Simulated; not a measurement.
# Nudged elastic band run: BCl$_{2}$FH$_{2}$O

Input:

```yaml
crystal:
  periodic: [false, false, false]
  atoms:
    - { symbol: B, position_ang: [0.048774, -0.077348, 0.073925] }
    - { symbol: F, position_ang: [-0.054433, 0.516424, 1.290521] }
    - { symbol: Cl, position_ang: [1.585697, 0.255095, -0.805876] }
    - { symbol: Cl, position_ang: [-1.478209, -0.000684, -0.937054] }
    - { symbol: O, position_ang: [0.096561, -1.691505, 0.488021] }
    - { symbol: H, position_ang: [-0.74415, -2.091672, 0.214897] }
    - { symbol: H, position_ang: [0.187559, -1.763909, 1.450167] }
basis:
  gaussian: { orbitals: def2-SVPD }
hamiltonian:
  xc: pbe0
  dispersion: d4
neb:
  order_check: false
  images: 7
  f_tol: 0.03
  max_iterations: 60
  final_atoms:
    - { symbol: B, position_ang: [-0.17537452, -0.35986665, -0.75009745] }
    - { symbol: F, position_ang: [0.91112585, -1.02388367, 2.76709531] }
    - { symbol: Cl, position_ang: [1.19042266, 0.7193802, -0.85095535] }
    - { symbol: Cl, position_ang: [-1.25755021, -0.57908908, -2.1192139] }
    - { symbol: O, position_ang: [-0.38919439, -1.02881501, 0.40547728] }
    - { symbol: H, position_ang: [-1.15828531, -1.60982875, 0.40000301] }
    - { symbol: H, position_ang: [0.52065492, -0.97149604, 1.9222921] }
  initial_path:
    images:
      - { positions_ang: [[0.048774, -0.077348, 0.073925], [-0.054433, 0.516424, 1.290521], [1.585697, 0.255095, -0.805876], [-1.478209, -0.000684, -0.937054], [0.096561, -1.691505, 0.488021], [-0.74415, -2.091672, 0.214897], [0.187559, -1.763909, 1.450167]] }
      - { positions_ang: [[0.0379277, -0.05801147, 0.05572931], [-0.03931788, 0.38661658, 1.38567569], [1.59321839, 0.18852433, -0.83678045], [-1.51008583, 0.00306368, -0.93484524], [0.0884863, -1.67428373, 0.50041482], [-0.67988324, -2.11921436, 0.14133119], [0.15145355, -1.58029404, 1.46307567]] }
      - { positions_ang: [[0.0270814, -0.03867493, 0.03753362], [-0.02420276, 0.25680917, 1.48083039], [1.60073978, 0.12195367, -0.8676849], [-1.54196266, 0.00681137, -0.93263647], [0.08041161, -1.65706246, 0.51280864], [-0.61561648, -2.14675673, 0.06776538], [0.11534811, -1.39667908, 1.47598434]] }
      - { positions_ang: [[0.0162351, -0.0193384, 0.01933794], [-0.00908764, 0.12700175, 1.57598508], [1.60826117, 0.055383, -0.89858935], [-1.57383948, 0.01055905, -0.93042771], [0.07233691, -1.63984118, 0.52520246], [-0.55134972, -2.17429909, -0.00580043], [0.07924266, -1.21306413, 1.48889301]] }
      - { positions_ang: [[0.0053888, -1.86e-06, 0.00114225], [0.00602749, -0.00280566, 1.67113977], [1.61578256, -0.01118767, -0.9294938], [-1.60571631, 0.01430673, -0.92821894], [0.06426221, -1.62261991, 0.53759628], [-0.48708296, -2.20184146, -0.07936624], [0.04313721, -1.02944917, 1.50180168]] }
      - { positions_ang: [[-0.03980203, -0.08996806, -0.18666767], [0.23230208, -0.25807516, 1.94512866], [1.50944258, 0.1714543, -0.90985919], [-1.51867478, -0.13404222, -1.22596768], [-0.04910194, -1.47416868, 0.50456653], [-0.65488355, -2.05383828, 0.04047607], [0.16251664, -1.01496089, 1.60692428]] }
      - { positions_ang: [[-0.08499286, -0.17993426, -0.3744776], [0.45857667, -0.51334467, 2.21911754], [1.40310261, 0.35409627, -0.89022458], [-1.43163326, -0.28239117, -1.52371642], [-0.16246609, -1.32571746, 0.47153678], [-0.82268413, -1.90583511, 0.16031839], [0.28189606, -1.0004726, 1.71204689]] }
      - { positions_ang: [[-0.13018369, -0.26990046, -0.56228752], [0.68485126, -0.76861417, 2.49310643], [1.29676264, 0.53673823, -0.87058996], [-1.34459173, -0.43074012, -1.82146516], [-0.27583024, -1.17726623, 0.43850703], [-0.99048472, -1.75783193, 0.2801607], [0.40127549, -0.98598432, 1.81716949]] }
      - { positions_ang: [[-0.17537452, -0.35986665, -0.75009745], [0.91112585, -1.02388367, 2.76709531], [1.19042266, 0.7193802, -0.85095535], [-1.25755021, -0.57908908, -2.1192139], [-0.38919439, -1.02881501, 0.40547728], [-1.15828531, -1.60982875, 0.40000301], [0.52065492, -0.97149604, 1.9222921]] }
```

Command:

```bash
$ dft run input.yaml --threads 4 --pin off --max-ram 5120MiB --backend cpu --events-out ev --progress --plain --runs-dir out
```

Output, in part (warnings, iteration lines, the closing report on the highest movable image, with atoms numbered from 0):

```
NEB end point (image 0): max|allowed force component| = 2.006e-2 eV/Å (the criterion of neb.relax_end_points is 1.000e-2)
NEB end point (image 8): max|allowed force component| = 8.282e-3 eV/Å (the criterion of neb.relax_end_points is 1.000e-2)
NEB iter   1: max|band force component| = 2.104e1 eV/Å  barrier→ = 4.0578 eV  barrier← = 3.9449 eV  Δτ_max = 0.1981 Å  (229 SCF iters)
NEB iter   2: max|band force component| = 4.411e0 eV/Å  barrier→ = 2.0799 eV  barrier← = 1.9671 eV  Δτ_max = 0.2000 Å  (232 SCF iters)
NEB iter   3: max|band force component| = 2.709e0 eV/Å  barrier→ = 1.6162 eV  barrier← = 1.5033 eV  Δτ_max = 0.1993 Å  (217 SCF iters)
NEB iter   4: max|band force component| = 3.689e0 eV/Å  barrier→ = 1.8047 eV  barrier← = 1.6919 eV  Δτ_max = 0.1003 Å  (231 SCF iters)
NEB iter   5: max|band force component| = 2.737e0 eV/Å  barrier→ = 1.6564 eV  barrier← = 1.5436 eV  Δτ_max = 0.1003 Å  (205 SCF iters)
NEB iter   6: max|band force component| = 1.580e0 eV/Å  barrier→ = 1.4523 eV  barrier← = 1.3395 eV  Δτ_max = 0.2000 Å  (202 SCF iters)
NEB iter   7: max|band force component| = 7.002e0 eV/Å  barrier→ = 1.0898 eV  barrier← = 0.9770 eV  Δτ_max = 0.0999 Å  (217 SCF iters)
NEB iter   8: max|band force component| = 1.595e0 eV/Å  barrier→ = 1.1134 eV  barrier← = 1.0006 eV  Δτ_max = 0.1352 Å  (200 SCF iters)
NEB iter   9: max|band force component| = 1.205e0 eV/Å  barrier→ = 1.1504 eV  barrier← = 1.0376 eV  Δτ_max = 0.1752 Å  (210 SCF iters)
NEB iter  10: max|band force component| = 2.014e0 eV/Å  barrier→ = 1.0787 eV  barrier← = 0.9658 eV  Δτ_max = 0.0881 Å  (204 SCF iters)
NEB iter  11: max|band force component| = 7.968e-1 eV/Å  barrier→ = 1.0207 eV  barrier← = 0.9078 eV  Δτ_max = 0.0742 Å  (199 SCF iters)
NEB iter  12: max|band force component| = 6.240e-1 eV/Å  barrier→ = 1.0209 eV  barrier← = 0.9080 eV  CI = image 2  Δτ_max = 0.0779 Å  (201 SCF iters)
NEB iter  13: max|band force component| = 3.676e-1 eV/Å  barrier→ = 1.0727 eV  barrier← = 0.9598 eV  CI = image 2  Δτ_max = 0.0328 Å  (201 SCF iters)
NEB iter  14: max|band force component| = 1.427e-1 eV/Å  barrier→ = 1.0714 eV  barrier← = 0.9586 eV  CI = image 2  Δτ_max = 0.0157 Å  (205 SCF iters)
NEB iter  15: max|band force component| = 7.600e-2 eV/Å  barrier→ = 1.0701 eV  barrier← = 0.9573 eV  CI = image 2  Δτ_max = 0.0198 Å  (200 SCF iters)
NEB iter  16: max|band force component| = 2.744e-1 eV/Å  barrier→ = 1.0688 eV  barrier← = 0.9560 eV  CI = image 2  Δτ_max = 0.0099 Å  (191 SCF iters)
NEB iter  17: max|band force component| = 5.573e-2 eV/Å  barrier→ = 1.0683 eV  barrier← = 0.9554 eV  CI = image 2  Δτ_max = 0.0150 Å  (175 SCF iters)
NEB iter  18: max|band force component| = 2.422e-2 eV/Å  barrier→ = 1.0678 eV  barrier← = 0.9550 eV  CI = image 2  Δτ_max = 0.0000 Å  (356 SCF iters)
Total energy: -30496.29440801 eV, -1120.7181483637 hartree
Atom 0 at     0.061409    -0.345300    -0.097210 Å, force     0.006189     0.004122     0.001439 eV/Å
Atom 1 at     0.019176     0.108921     1.494766 Å, force    -0.002087     0.007525     0.001369 eV/Å
Atom 2 at     1.564473     0.274091    -0.807787 Å, force    -0.001431    -0.002490     0.001164 eV/Å
Atom 3 at    -1.492654     0.101441    -0.863398 Å, force     0.002157    -0.001596    -0.000483 eV/Å
Atom 4 at     0.116866    -1.732842     0.415466 Å, force     0.020898     0.018472    -0.023680 eV/Å
Atom 5 at    -0.655880    -2.254416     0.168475 Å, force    -0.018892    -0.015212     0.013734 eV/Å
Atom 6 at     0.028410    -1.005494     1.464290 Å, force    -0.006834    -0.010822     0.006458 eV/Å
Dipole moment:    -0.244826    -0.548085     0.250015 e Å
```

The run converged. A vibrational analysis at the climbing image gives one clearly imaginary mode, 1034i cm⁻¹: a first-order saddle point. The orbitals stay closed-shell, which can raise the energy where a bond breaks towards radicals; this wasn't checked here.

Final band (atoms are numbered from 1 in the order of the input):

```
image  path coordinate (Å)  energy (eV)  B1–F2 (Å)  O5–H7 (Å)  F2–H7 (Å)
    0                 0.00         0.00       1.36       0.97       2.30
    1                 0.52         0.24       1.41       0.99       1.70
    2                 1.04         1.07       1.66       1.28       1.11
    3                 1.63         0.49       2.29       1.74       0.94
    4                 2.23         0.27       2.87       1.93       0.93
    5                 2.82         0.20       3.23       1.86       0.93
    6                 3.41         0.16       3.49       1.80       0.93
    7                 4.00         0.13       3.66       1.77       0.93
    8                 4.60         0.11       3.74       1.77       0.93
```

Run time: 4.3 min on 4 threads of Arm Neoverse V1, on a shared host, peak memory 0.38 GiB.
